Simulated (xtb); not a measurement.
C₂H₆OZn, charge +1, doublet, at a GFN2-xTB geometry (such geometries of metal compounds can be far from the true shape) (a state made from the parent by changing its charge; the spin is typed, not shown lowest); GFN2-xTB run with xtb 6.7.1.

This input is right and runs as meant.

Input for xtb:
```
$ xtb mol.xyz --gfn 2 --chrg 1 --uhf 1 --json

# file mol.xyz
10

Zn     0.66052758     0.07892966     0.31364256
C     -0.27977330    -0.97357347    -1.30584936
C     -1.66382522    -0.50934891    -1.22052085
H     -0.10309820    -2.01378381    -1.02993822
H      0.29217277    -0.62914423    -2.16804742
H     -1.78668687     0.55569570    -1.43614479
H     -2.17131394    -0.80146609    -0.29628646
H     -2.22781889    -1.02548261    -2.02047879
O     -0.27939928     1.10498785     1.32849314
H      0.07770294     1.60392264     2.07189514
```

It converges to -11.42798 Eh.

Edit:
```diff
-Zn     0.66052758     0.07892966     0.31364256
-C     -0.27977330    -0.97357347    -1.30584936
-C     -1.66382522    -0.50934891    -1.22052085
-H     -0.10309820    -2.01378381    -1.02993822
-H      0.29217277    -0.62914423    -2.16804742
-H     -1.78668687     0.55569570    -1.43614479
-H     -2.17131394    -0.80146609    -0.29628646
-H     -2.22781889    -1.02548261    -2.02047879
-O     -0.27939928     1.10498785     1.32849314
-H      0.07770294     1.60392264     2.07189514
+Zn    1.24821622    0.14915544    0.59269854
+C    -0.52869491   -1.83978722   -2.46769765
+C    -3.14417399   -0.96252994   -2.30645014
+H    -0.19482736   -3.80549988   -1.94630116
+H     0.55212652   -1.18891029   -4.09701585
+H    -3.37634885    1.05011268   -2.71392033
+H    -4.10318868   -1.51455141   -0.55990026
+H    -4.20996756   -1.93788128   -3.81815155
+O    -0.52798812    2.08812441    2.51048819
+H     0.14683728    3.03097451    3.91531437
```

Q: Predict the outcome of the edited job.

A: Coordinates in bohr were typed where the program reads ångström. The run ends without an error, but with the wrong result: -10.34528 Eh against -11.42798 Eh for the correct input (679.4 kcal/mol). Signs: gap 0.14 eV in place of 3.03 eV; gradient norm 0.167 Eh/bohr in place of 0.000 Eh/bohr.

Edit:
```diff
-O     -0.27939928     1.10498785     1.32849314
+O    -0,27939928    1.10498785    1.32849314
```

Q: What does the program do after this edit?

A: A coordinate of atom 9 has a decimal comma. The run ends without an error, but with the wrong result: -11.41591 Eh against -11.42798 Eh for the correct input (7.57 kcal/mol). Signs: gap 3.42 eV in place of 3.03 eV; gradient norm 0.096 Eh/bohr in place of 0.000 Eh/bohr.

Edit:
```diff
-$ xtb mol.xyz --gfn 2 --chrg 1 --uhf 1 --json
+$ xtb mol.xyz --gfn 2 --chrg 1 --uhf 1 --gnf2 --json
```

Q: What does the program do after this edit?

A: An option is misspelt. The program ignores the option; the run is otherwise unchanged.

Edit:
```diff
-$ xtb mol.xyz --gfn 2 --chrg 1 --uhf 1 --json
+$ xtb mol.xyz --gfn 2 --chrg 1 --uhf 1 --iterations 3 --json
```

Q: Predict the outcome of the edited job.

A: --iterations 3 is too few SCF cycles. The run doesn't converge: `-1- scf: Self consistent charge iterator did not converge`.
